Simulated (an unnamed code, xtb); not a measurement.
System: CH₂NO, charge 0, multiplicity 2. SMILES: [NH]C=O

Atoms: N1, C2, O3, H4, H5. Bonds: N1-C2, N1-H4, C2-O3, C2-H5.

Optimised bond lengths (Å) and angles (degrees) at several levels: GFN-FF with xtb; GFN1-xTB with xtb; B3LYP-D3(BJ)/def2-TZVP with the unnamed code; PBE0/def2-TZVP with the unnamed code; MP2/def2-TZVP with the unnamed code.

| coordinate | GFN-FF | GFN1-xTB | B3LYP-D3(BJ)/def2-TZVP | PBE0/def2-TZVP | MP2/def2-TZVP |
|---|---|---|---|---|---|
| N1-C2 | 1.319 | 1.283 | 1.386 | ___ | 1.398 |
| N1-H4 | 0.987 | 1.010 | 1.025 | ___ | 1.024 |
| C2-O3 | 1.209 | 1.206 | 1.202 | ___ | 1.209 |
| C2-H5 | 1.087 | 1.138 | 1.115 | ___ | 1.106 |
| C2-N1-H4 | 122.6 | 124.1 | 111.6 | ___ | 110.6 |
| N1-C2-O3 | 127.7 | 136.9 | 125.9 | ___ | 124.5 |

Q: What belongs in the gaps?

A: 
- N1-C2, PBE0/def2-TZVP: 1.382
- N1-H4, PBE0/def2-TZVP: 1.024
- C2-O3, PBE0/def2-TZVP: 1.198
- C2-H5, PBE0/def2-TZVP: 1.116
- C2-N1-H4, PBE0/def2-TZVP: 111.5
- N1-C2-O3, PBE0/def2-TZVP: 126.0
